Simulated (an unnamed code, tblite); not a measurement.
Spin states of the cluster KC4 (the lowest doublet isomer of a short search), each relaxed with r2SCAN-D4/def2-SVP in the unnamed code. Electronic energies in the gas phase.

The xTB rows come from tblite. HSE06 is defined as in plane-wave codes, on full-range PBE exchange. Correlated methods freeze 9 core orbitals; core or outer-core shells of K are correlated, in sets that lack core-valence functions. The structure comes from a short search, and lower isomers may exist.

Doublet geometry:

```xyz
5

K     1.3354   -0.2306    1.5435
C    -0.9457    0.1236   -0.0678
C     0.0691    0.1285   -0.9449
C    -1.6751   -0.0177    0.9842
C     1.2163   -0.0039   -1.5150
```

Quartet geometry (Cs within 0.1 Å):

```xyz
5

K     1.1154   -0.3979    1.7170
C    -0.5542    0.6751   -0.3400
C    -0.3461   -0.3939   -1.0879
C    -0.6646    1.6653    0.5109
C     0.4495   -1.5487   -0.8000
```

⟨S²⟩: doublet 0.77 at PBE0-D4/def2-TZVP (pure 0.75), quartet 3.80 at PBE0-D4/def2-TZVP (pure 3.75).

Run but left out: HF/STO-3G, MP2/def2-TZVP, MP2/def2-TZVPP (doublet: ⟨S²⟩ 1.04 to 1.15, where a pure state has 0.75).

Only these spin states were relaxed.

```
             level  quartet − doublet (kJ/mol)  lowest of these                                                                           remarks
  PBE-D4/def2-TZVP                       252.1          doublet                                                                                 –
 BLYP-D4/def2-TZVP                       254.6          doublet                                                                                 –
  B97M-V/def2-TZVP                       257.0          doublet                                                                                 –
HSE06-D4/def2-TZVP                       250.7          doublet                                                                                 –
 ωB97M-V/def2-TZVP                       272.7          doublet                                                                                 –
  B2PLYP/def2-TZVP                       274.4          doublet                                                                                 –
 RPA@PBE/def2-TZVP                       263.1          doublet                                                                                 –
CCSD(T)/def2-TZVPP                       269.5          doublet  spin-contaminated (⟨S²⟩ 1.04) (doublet), spin-contaminated (⟨S²⟩ 4.03) (quartet)
```

**Question.** Estimate the rows for GFN1-xTB, GFN2-xTB, HF/def2-TZVP, HF/def2-TZVPP, r2SCAN-D4/def2-TZVP, PBE0-D4/def2-TZVP, CCSD/def2-TZVPP.

**Answer.** 
```
              level  quartet − doublet (kJ/mol)  lowest of these                                                                           remarks
           GFN1-xTB                       340.9          doublet                                                                                 –
           GFN2-xTB                       277.4          doublet                                                                                 –
       HF/def2-TZVP                       167.2          doublet  spin-contaminated (⟨S²⟩ 1.04) (doublet), spin-contaminated (⟨S²⟩ 4.03) (quartet)
      HF/def2-TZVPP                       167.2          doublet  spin-contaminated (⟨S²⟩ 1.04) (doublet), spin-contaminated (⟨S²⟩ 4.03) (quartet)
r2SCAN-D4/def2-TZVP                       247.4          doublet                                                                                 –
  PBE0-D4/def2-TZVP                       250.5          doublet                                                                                 –
    CCSD/def2-TZVPP                       259.7          doublet  spin-contaminated (⟨S²⟩ 1.04) (doublet), spin-contaminated (⟨S²⟩ 4.03) (quartet)
```

The xTB methods have no spin-polarisation term.

Time and hardware: inputs of 5 atoms, on Arm Neoverse V2. PBE-D4/def2-TZVP single point in the unnamed code (2 runs), 3.8 to 8.5 s each on 2 threads; PBE0-D4/def2-TZVP single point in the unnamed code (2 runs), 4.9 to 11 s each on 2 threads; r2SCAN-D4/def2-TZVP single point in the unnamed code (2 runs), 9 to 20 s each on 2 threads; wB97M-V/def2-TZVP single point in the unnamed code (2 runs), 21 to 45 s each on 2 threads; r2SCAN-D4/def2-SVP relaxation in the unnamed code (2 runs), 2.7 to 2.8 min each on 2 threads. The hosts were shared, so the times are rough. The unnamed code was a development build.
